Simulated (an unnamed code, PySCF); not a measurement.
Al2(mu-H)2(Me)4 (C4H14Al2), SMILES [CH3][AlH][CH3].[AlH]([CH3])[CH3] (of the two monomers; the molecule is their bridged dimer), neutral, multiplicity 1.

Geometry: B3LYP-D3(BJ)/def2-SVP. The isomer is the one that the SMILES or the coordinates give; other isomers of the formula were not compared.

Vertical ionisation energy (IE) and electron affinity (EA) in eV. Rows of orbital energies are one-electron estimates. Where ΔSCF, EOM or ADC give a negative EA the extra electron is unbound and the value depends on the basis.

| level | IE | EA |
|---|---|---|
| −ε(HOMO), −ε(LUMO), PBE/def2-TZVP (PySCF) | 6.42 | 0.68 |
| ΔSCF, CAM-B3LYP/def2-SVPD (unnamed code), final states of multiplicity 2 and 2 | 9.77 | -0.91 |

**Question.** What vertical singlet–triplet gap does ΔSCF give with CAM-B3LYP/def2-SVPD (unnamed code)? (An estimate is asked for; the answer gives what the named calculation found.)

**Answer.** 6.76 eV (triplet above singlet where positive).
